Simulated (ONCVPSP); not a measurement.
Pseudopotential generation for neptunium (Np): ONCV, PBE, scalar-relativistic.

ONCVPSP 4.0.1 input, shortened (lines: element, Z, core and valence counts, functional; n l f; lmax; l rc ep ncon nbas qcut; lloc lpopt rc5 dvloc0; l nproj debl; icmod fcfact rcfact), PBE, scalar-relativistic:

```
  Np 93.00   12    6        4      upf
    1    0    2.00
    2    0    2.00
    2    1    6.00
    3    0    2.00
    3    1    6.00
    3    2   10.00
    4    0    2.00
    4    1    6.00
    4    2   10.00
    4    3   14.00
    5    0    2.00
    5    1    6.00
    5    2   10.00
    5    3    4.00
    6    0    2.00
    6    1    6.00
    6    2    1.00
    7    0    1.00
    3
    0    2.05    0.00    3    6    5.80
    1    1.70    0.00    3    8    5.80
    2    1.45    0.00    4    9   12.80
    3    1.20    0.00    4    8    8.40
    3    5    1.20    0.00
    0    2    2.60
    1    1    2.50
    2    2    3.60
    3    0    1.20
    4    0.60    0.00
```

All-electron outer shells of the reference configuration (PBE, scalar-relativistic, ld1.x):

```csv
shell,level (eV),outermost node (bohr),outermost maximum (bohr)
5p,-223.52,0.40,0.69
5d,-110.81,0.42,0.78
6s,-56.13,0.76,1.32
6p,-30.17,0.87,1.58
5f,-10.42,0.43,1.02
7s,-9.45,1.70,3.25
6d,-7.90,1.05,2.29
```

(1) Estimate the cutoffs (Ha) at which the residual kinetic energy of the hardest occupied pseudo-wave falls to 1 and 0.1 mHa per electron.

(2) What does a ghost test show?

(3) Which valence shell sets the plane-wave cutoff?

Results:

(1) 172 Ha and 197 Ha.

(2) Ghosts flagged at negative energy: p at -55.5 eV; GHOST(+) flagged for s at 11.0 eV. A true bound ghost makes a file unfit for plane-wave use.

(3) 5f: 172 Ha for 1 mHa per electron, against 49 Ha for 5d.

Its largest configuration-test error is -13 meV (5d10 5f4 6s2 6p6 6d0 7s0). 1 of 4 tests not solved or not reliable.

The ONCVPSP run behind this took 8.6 s (wall time) on one thread (processor not recorded).
